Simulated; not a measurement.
The same path of ClHOZn + H4Si (9 atoms, charge 0, multiplicity 1) was run twice with different band settings. Lost on the way: Zn1–Cl2, H4–Si5. Made: Zn1–Si5, Cl2–H4.

These are results of an electronic-structure code, RKS revPBE-D4/def2-SVP, not measurements.

Relaxed end points:

```xyz
9
Properties=species:S:1:pos:R:3
Zn -0.266 -1.518 1.092
Cl -0.868 -1.532 3.127
O 0.331 -1.629 -0.616
H 0.221 0.723 0.899
Si 0.241 1.303 -0.505
H -0.354 -1.961 -1.227
H 0.196 2.799 -0.320
H -1.002 0.885 -1.233
H 1.502 0.931 -1.216
```

```xyz
9
Properties=species:S:1:pos:R:3
Zn 0.432 -0.983 -0.507
Cl -1.179 -0.694 2.072
O 0.631 -2.773 -0.624
H -1.319 0.474 1.504
Si 0.354 1.364 -0.651
H 0.194 -3.224 0.122
H 1.526 2.039 0.018
H -0.871 1.861 0.106
H 0.232 1.937 -2.040
```

Common settings: spring 5.0 eV/Å²; optimiser quadratic models (default); start path through a guess of the saddle point; force threshold 0.05 eV/Å; iteration limit 60; end points relaxed.

| run | movable images | climbing image |
| --- | --- | --- |
| 1 | 5 | yes |
| 2 | 8 | no |

(1) What does each run give, and how far can it be trusted?

Results:

(1) Run 1: converged after 13 iterations, highest image 1.486 eV above the first end. Neighbouring images differ by up to 1.3 eV, so the band resolves the path poorly. A vibrational analysis at the climbing image gives 2 clearly imaginary modes (711i, 68i cm⁻¹): a point of higher order, so a lower path passes nearby.
Run 2: not converged after 60 iterations, highest image 1.377 eV above the first end. The band didn't meet its force threshold, so its energies are provisional: the largest band force was still 0.51 eV/Å, and over the last iterations the top moved between 1.38 and 1.50 eV.
The orbitals stay closed-shell, which can raise the energy where a bond breaks towards radicals; this wasn't checked here.

Time and hardware: 5 timed runs behind this (1 unconverged or failed) lasted 31 s to 13 min of wall time each (median 57 s), on 2 threads of Arm Neoverse V2. Among them: revPBE-D4/def2-SVP relaxation (2 runs, 9 atoms), 31 to 44 s each; revPBE-D4/def2-SVP vibrational analysis, 57 s; revPBE-D4/def2-SVP path search (9 atoms), 1.9 min. Launch command: `dft run input.yaml --threads 2 --pin off --max-ram 3072MiB --backend cpu --events-out ev --progress --plain --runs-dir out`. This isn't a like-for-like benchmark. The hosts were shared, so the times are rough. The program was a development build.
